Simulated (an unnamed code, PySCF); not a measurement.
Caution: the restricted solution is unstable towards spin-unrestricted orbitals (it is stable towards complex ones), so a lower, broken-symmetry PBE0 solution exists. This singlet of CHF nevertheless lies 0.66 eV below the relaxed triplet at the level composite: frozen-core CCSD(T) with HF/cc-pVQZ and the correlation energy extrapolated as X^-3 from cc-pVTZ and cc-pVQZ, plus CCSDT(Q) minus CCSD(T) in cc-pVDZ // PBE0-D3(BJ)/def2-TZVP (unnamed code).

Method: PBE0-D3(BJ)/def2-TZVP (PySCF).

```python
import json, numpy as np
from pyscf import gto, dft
from fastk import lowrank_exchange
atoms = """
C     -0.102963     0.498829    -0.000000
F      0.996710    -0.195355    -0.000003
H     -0.893748    -0.303474     0.000004
"""
def scf(charge, spin, dm0=None):
    mol = gto.M(atom=atoms, basis='def2-tzvp', ecp={}, charge=charge, spin=spin, verbose=4, max_memory=1680)
    mf = dft.KS(mol, xc='pbe0').density_fit(auxbasis="def2-universal-jkfit")
    mf.disp = 'd3bj'
    mf.grids.level = 3
    mf.conv_tol = 1e-8
    mf.max_cycle = 60
    mf.kernel(dm0)
    if not mf.converged:
        mf = mf.newton().run(mf.mo_coeff, mf.mo_occ).undo_soscf()
    return mf
mf = scf(0, 0)
lowrank_exchange(mf)  # same exchange matrices as the stock routine, built faster for response steps
e, occ = np.ravel(mf.mo_energy), np.ravel(mf.mo_occ)
ev = 27.211386245988
occupied, empty = np.sort(e[occ > 0]) * ev, np.sort(e[occ == 0]) * ev
print("highest occupied levels (eV):", np.round(occupied[-6:], 3))
print("lowest empty levels (eV):", np.round(empty[:6], 3))
res = dict(converged=bool(mf.converged), energy=mf.e_tot, dispersion=float(mf.get_dispersion()) if mf.do_disp() else 0.0, nlc=bool(mf.do_nlc()), nao=mf.mol.nao, cycles=mf.cycles,
           occupied=occupied[-8:].tolist(), empty=empty[:8].tolist(), dipole=mf.dip_moment().tolist(), s2=float(mf.spin_square()[0]),
           mulliken=mf.mulliken_pop(verbose=3)[1].tolist(), meta_lowdin=mf.mulliken_meta(verbose=3)[1].tolist())
mf.grids = dft.gen_grid.Grids(mf.mol).set(level=1).build()  # coarser grid for the response steps
res["stable_to_uks"] = bool(mf.stability(internal=False, external=True, return_status=True)[3])
json.dump(res, open("result.json", "w"))
```

Output (fastk is a local helper that only speeds up exchange builds; the second block of atomic charges is the meta-Löwdin one):

```
nuclear repulsion = 27.3072478021839
number of shells = 26
number of NR pGTOs = 100
number of NR cGTOs = 68
basis = def2-tzvp
ecp = {}

******** <class 'pyscf.df.df_jk.DFRKS'> ********
method = DFRKS
initial guess = minao
damping factor = 0
level_shift factor = 0
DIIS = <class 'pyscf.scf.diis.CDIIS'>
diis_start_cycle = 1
diis_space = 8
diis_damp = 0
SCF conv_tol = 1e-08
SCF conv_tol_grad = None
SCF max_cycles = 60
direct_scf = False
XC library pyscf.dft.libxc version 7.1.2
    S. Lehtola, C. Steigemann, M. J. T. Oliveira, and M. A. L. Marques,  SoftwareX 7, 1–5 (2018)
XC functionals = pbe0
    C. Adamo and V. Barone,  J. Chem. Phys. 110, 6158 (1999)
    M. Ernzerhof and G. E. Scuseria,  J. Chem. Phys. 110, 5029 (1999)
radial grids:
    Treutler-Ahlrichs [JCP 102, 346 (1995); DOI:10.1063/1.469408] (M4) radial grids

becke partition: Becke, JCP 88, 2547 (1988); DOI:10.1063/1.454033
grids dens level: 3
symmetrized grids: False
small_rho_cutoff = 0
Initial guess from minao.
tot grids = 38192
******** <class 'pyscf.df.df.DF'> ********
auxbasis = def2-universal-jkfit
Calc dispersion correction with DFTD3.
Parameters: xc=pbe0, version=d3bj, atm=False
init E= -138.408516130109
  HOMO = -0.232962893489194  LUMO = -0.12340282847865  gap/eV = 2.98128
cycle= 1 E= -138.293504843713  delta_E= 0.115  |g|= 0.387  |ddm|= 1.35
  HOMO = -0.2779614180868  LUMO = -0.124779299044231  gap/eV = 4.16830
cycle= 2 E= -138.250420951669  delta_E= 0.0431  |g|= 0.657  |ddm|= 0.423
  HOMO = -0.266482125322671  LUMO = -0.106357910620925  gap/eV = 4.35720
cycle= 3 E= -138.317884363398  delta_E= -0.0675  |g|= 0.057  |ddm|= 0.274
  HOMO = -0.263367300258622  LUMO = -0.0994242273023644  gap/eV = 4.46112
cycle= 4 E= -138.318383660439  delta_E= -0.000499  |g|= 0.0102  |ddm|= 0.036
  HOMO = -0.26639982562525  LUMO = -0.101968420626665  gap/eV = 4.47441
cycle= 5 E= -138.318403954098  delta_E= -2.03e-05  |g|= 0.00261  |ddm|= 0.0135
  HOMO = -0.265785960586872  LUMO = -0.101364037793932  gap/eV = 4.47415
cycle= 6 E= -138.318405770333  delta_E= -1.82e-06  |g|= 0.000236  |ddm|= 0.00349
  HOMO = -0.265807207343169  LUMO = -0.101395414837803  gap/eV = 4.47387
cycle= 7 E= -138.318405786687  delta_E= -1.64e-08  |g|= 5.66e-05  |ddm|= 0.000348
  HOMO = -0.265808863239616  LUMO = -0.101396835341291  gap/eV = 4.47388
cycle= 8 E= -138.318405787379  delta_E= -6.92e-10  |g|= 6.4e-06  |ddm|= 5.86e-05
  HOMO = -0.265808625952737  LUMO = -0.101396371735778  gap/eV = 4.47389
Extra cycle  E= -138.31840578738  delta_E= -1.31e-12  |g|= 7.17e-06  |ddm|= 7.97e-06
converged SCF energy = -138.31840578738
highest occupied levels (eV): [-36.116 -19.45  -15.403 -14.561 -13.329  -7.233]
lowest empty levels (eV): [-2.759  2.109  2.927  5.814  6.285  6.764]
Calc dispersion correction with DFTD3.
Parameters: xc=pbe0, version=d3bj, atm=False
Dipole moment(X, Y, Z, Debye): -0.53115, -1.40064,  0.00000
 ** Mulliken atomic charges  **
charge of    0C =     -0.03573
charge of    1F =     -0.07167
charge of    2H =      0.10740
 ** Mulliken atomic charges  **
charge of    0C =      0.04958
charge of    1F =     -0.14791
charge of    2H =      0.09833
tot grids = 12952
rhf_real2complex: lowest eigs of H = [0.05845142 0.27197554 0.28594523]
<class 'pyscf.df.df_jk.DFRKS'> wavefunction is stable in the real -> complex stability analysis
rhf_external: lowest eigs of H = [-0.02346319  0.20910555  0.22238115]
<class 'pyscf.df.df_jk.DFRKS'> wavefunction has an RHF/RKS -> UHF/UKS instability
```

Cost: about 4 core-seconds (a rough figure).
